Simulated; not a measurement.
The numbers below are computed, except where a source is named.
All-electron atom: the praseodymium ion Pr+ in [Xe] 4f3 6s1.

Level of theory: Dirac Kohn-Sham, PBE, spin-unpolarised, spherical densities, finite nucleus; open shells are shared between the two j in proportion to 2j + 1; Fermi nuclear charge, rms radius 4.8919 fm (a radial shooting solver on a logarithmic mesh with Libxc functionals).

Energy parts (eV):
total: -251485.76
kinetic: 270471.67
electron-nucleus: -613301.52
Hartree: 97236.16
exchange-correlation: -5892.07

Orbitals (lengths in bohr, moments of r in powers of bohr; r(90%) holds 90 % of the orbital's charge):
| orbital | occ. | eigenvalue (eV) | r(90%) | <r> | small-component weight |
|---|---|---|---|---|---|
| 1s1/2 | 2 | -41780.33 | 0.0435 | 0.02409 | 4.78e-02 |
| 2s1/2 | 2 | -6723.500 | 0.159 | 0.1026 | 1.04e-02 |
| 2p1/2 | 2 | -6354.981 | 0.142 | 0.08605 | 1.04e-02 |
| 2p3/2 | 4 | -5872.748 | 0.150 | 0.09236 | 9.80e-03 |
| 3s1/2 | 2 | -1455.048 | 0.400 | 0.2720 | 3.21e-03 |
| 3p1/2 | 2 | -1298.263 | 0.393 | 0.2617 | 3.15e-03 |
| 3p3/2 | 4 | -1202.719 | 0.410 | 0.2740 | 2.97e-03 |
| 3d3/2 | 4 | -929.0961 | 0.384 | 0.2452 | 2.85e-03 |
| 3d5/2 | 6 | -908.5036 | 0.389 | 0.2491 | 2.80e-03 |
| 4s1/2 | 2 | -293.8351 | 0.895 | 0.6225 | 9.92e-04 |
| 4p1/2 | 2 | -235.1589 | 0.932 | 0.6403 | 9.23e-04 |
| 4p3/2 | 4 | -214.6034 | 0.972 | 0.6682 | 8.63e-04 |
| 4d3/2 | 4 | -118.2692 | 1.09 | 0.7217 | 7.13e-04 |
| 4d5/2 | 6 | -114.6634 | 1.10 | 0.7317 | 6.97e-04 |
| 4f5/2 | 1.28571 | -7.2204 | 2.08 | 1.164 | 3.38e-04 |
| 4f7/2 | 1.71429 | -6.8773 | 2.12 | 1.185 | 3.31e-04 |
| 5s1/2 | 2 | -44.8222 | 2.17 | 1.508 | 2.10e-04 |
| 5p1/2 | 2 | -29.2542 | 2.49 | 1.703 | 1.65e-04 |
| 5p3/2 | 4 | -26.4656 | 2.62 | 1.791 | 1.50e-04 |
| 6s1/2 | 1 | -8.0784 | 5.90 | 4.082 | 3.01e-05 |

The highest occupied level is 4f7/2 at -6.877 eV. The density falls to 0.001 e/bohr^3 at r = 4.63 bohr. Summed over all electrons, <r^2> = 62.25 bohr^2, which gives a Langevin (diamagnetic) susceptibility term of -49.3 x 10^-6 cm^3/mol. The electron density at the nucleus is 4.169e+05 e/bohr^3.

Time and hardware: the calculation behind this took 0.15 s of wall time on one thread (processor not recorded).
